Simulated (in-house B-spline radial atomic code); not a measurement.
# RPA and G0W0 on LC-wPBE: neutral oganesson

Configuration [Rn] 5f14 6d10 7s2 7p6, mean-field start LC-wPBE. Computed with an all-electron radial atomic-structure program (B-spline basis): all electrons, scalar-relativistic (spin-free one-electron X2C), finite nucleus, each spin shell either full or empty, empty states to l = 9 with an (l + 1/2)⁻⁴ tail; G0W0 by contour deformation at full frequency.

Without the two-electron picture change, the correlation of inner shells comes somewhat too large for so heavy an element.

Spin-orbit coupling, left out, splits p levels strongly here.

Command:
```bash
python run_gw.py task.json out
```
Settings (radii: box in bohr, nucleus in fm):
```
Z                        118
electrons                118
configuration            [Rn] 5f14 6d10 7s2 7p6
hamiltonian              x2c
method                   lc_wpbe
lmax                     9
rms_radius               6.13519
spin_polarised           False
box_radius               40
intervals                71
```

Cost of the run: 21 s on 1 thread of Arm Neoverse N1 (shared host).

Energies (hartree):

| term | value |
| --- | --- |
| mean-field total | -54329.26560 |
| Hartree-Fock functional on these orbitals | -54307.14900 |
| direct second order | -12.914 |
| second-order exchange | 3.0756 |
| SOSEX correction | 2.9378 |

Question: What is the RPA correlation energy, and what remains with SOSEX?

Answer: RPA gives -11.489 hartree (-2.65 eV per electron); RPA + SOSEX gives -8.5517, and the second-order doubles -9.8387 hartree (no singles). SOSEX takes back 26 % of the RPA value.

Quasi-particle levels (eV):

```tsv
level	occupied	mean field	Σx - vxc	Σc	QP weight	G0W0
7p	yes	-10.765	0.25	?	?	?
```

G0W0 = mean field + (Σx - vxc) + Σc, with Σc (partial-wave tail included) taken at the quasi-particle energy. Only the outer levels were computed. Levels of low weight are left out.

Question: Where does G0W0 put 7p?

Answer: At -11.290 eV, with Σc = -0.78 eV and a quasi-particle weight of 0.940.
